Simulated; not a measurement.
Coupled-cluster diagnostics for (MeBe-mu-H)2 (C2H8Be2).

Geometry of the singlet (PBE-D4/def2-TZVP):

```tsv
atom	x (Å)	y (Å)	z (Å)
Be1	0.659	0.261	-0.717
C2	1.790	0.689	-1.896
H3	0.606	-0.866	0.254
Be4	-0.663	-0.244	0.720
C5	-1.792	-0.687	1.896
H6	-0.610	0.884	-0.251
H7	1.402	1.394	-2.647
H8	2.191	-0.185	-2.436
H9	2.664	1.179	-1.430
H10	-2.565	-1.340	1.452
H11	-2.330	0.172	2.326
H12	-1.352	-1.258	2.729
```

Correlated methods freeze 2 core orbitals.

Problem. Estimate the CCSD(T) correlation energy, the shares of MP2 and (T), T1 and the reference's ⟨S²⟩ for: charge 0, singlet, own geometry in def2-TZVPP; and the rough time on 2 threads of Arm Neoverse V1 on a shared host.

Solution. 
| state | basis | correlation (eV) | MP2 share (%) | (T) share (%) | T1 | ⟨S²⟩ (pure) | wall time |
| --- | --- | --- | --- | --- | --- | --- | --- |
| charge 0, singlet, own geometry | def2-TZVPP | -16.602 | 87.9 | 2.9 | 0.008 | 0.00 (0.00) | 88 s |
Customary marks for T1 are 0.02 (closed shells), 0.045 (open shells) and about 0.05 (3d metals). T1 stays under 0.02 throughout.
